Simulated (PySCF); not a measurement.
Isomers of C2H2N2. Isolated molecules, 0 K electronic values unless said otherwise. Strings in code marks are SMILES.

The T1 excitation (TDA) from two functionals at the same geometries (B3LYP-D3(BJ)/def2-TZVP), both in PySCF: PBE-D3(BJ)/def2-TZVP and B3LYP-D3(BJ)/def2-TZVP. B3LYP has the VWN-RPA correlation part, as in Gaussian. Excitations are Tamm–Dancoff values on a coarser integration grid. The basis has no diffuse functions, so Rydberg states are missing or too high.

```
species         PBE-D3(BJ)/def2-TZVP (eV)  B3LYP-D3(BJ)/def2-TZVP (eV)
--------------  -------------------------  ---------------------------
`N#CN=C`                             3.31                         3.58
`N=C=C=N`                            1.04                         1.14
`[H]/N=c1\cn1`                       2.80                         3.22
```

Over these rows, drawn at random from the members with no instability flagged (it was tested for open shells, ions and some series alone), PBE minus B3LYP-D3(BJ): mean -0.26 eV, from -0.43 eV to -0.09 eV.
